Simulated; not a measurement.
Reactions of H9NSi3, SMILES `N[SiH2][SiH2][SiH3]`.

Program: an electronic-structure code. Geometries: PBE0-D4/def2-TZVP. ΔE: electronic, gas phase. CCSD(T)/CBS is the MP2 limit (def2-TZVPP, def2-QZVPP) plus CCSD(T) − MP2 in def2-TZVPP, frozen cores. This one scheme is used for every species. DFT in def2-TZVPP. For Ge outer-core shells are correlated without core-valence functions, which leaves a few kJ/mol of doubt a bond. Scalar relativity is left out up to krypton. One conformer a species, not always the lowest.

| reaction | B2PLYP (eV) | HF/CBS(def2) (eV) | MP2/CBS(def2) (eV) | CCSD(T)/CBS(def2) (eV) |
| --- | --- | --- | --- | --- |
| `N[SiH2][SiH2][SiH3]` + `CF` → `FC[SiH2][SiH3]` + `N[SiH3]` | 0.23 | 0.18 | 0.26 | 0.28 |
| `N[SiH2][SiH2][SiH3]` + H₂ → `N[SiH2][SiH3]` + SiH₄ | -0.22 | -0.48 | -0.11 | -0.12 |
| `N[SiH2][SiH2][SiH3]` + NH₃ → `N[SiH2][SiH2]N` + SiH₄ | -0.36 | -0.50 | -0.36 | -0.30 |
| `N[SiH2][SiH2][SiH3]` + H₂ → `N[SiH3]` + `[SiH3][SiH3]` | -0.27 | -0.54 | -0.15 | -0.17 |
| `N[SiH2][SiH2][SiH3]` + `O[SiH2]S` → `N[SiH2][SiH](O)S` + `[SiH3][SiH3]` | 0.11 | 0.14 | 0.11 | 0.11 |
| `N[SiH2][SiH2][SiH3]` + `CB(C)O` → `CB(C)O[SiH3]` + `N[SiH2][SiH3]` | -0.80 | -1.06 | -0.82 | -0.76 |
| `N[SiH2][SiH2][SiH3]` → `[SiH3][SiH3]` + `N[SiH]` | 1.49 | 1.41 | 1.74 | 1.61 |
| `N[SiH2][SiH2][SiH3]` + `BS` → `BS[SiH2][SiH2][SiH3]` + NH₃ | -0.08 | 0.06 | -0.24 | -0.19 |
| `N[SiH2][SiH2][SiH3]` + BH₃ → `B[SiH2][SiH2][SiH3]` + NH₃ | 0.50 | 0.71 | 0.53 | 0.45 |
| `N[SiH2][SiH2][SiH3]` + `[SH][GeH3]` → `[SiH3][SiH2][S][GeH3]` + `N[SiH3]` | -0.61 | -0.66 | -0.75 | -0.64 |

Largest T1 diagnostic: 0.015, for `N[SiH]`.

Wall-clock times of runs on species here (2 to 14 atoms): PBE0-D4/def2-TZVPP single point (21 runs), 0.05 to 7.5 s each; MP2/def2-QZVPP single point (12 runs), 7.5 to 50 s each. They ran on 2 to 4 threads of various AMD EPYC, Arm Neoverse and Intel Xeon processors (where recorded). Some hosts were shared with other jobs. The program was a development build.
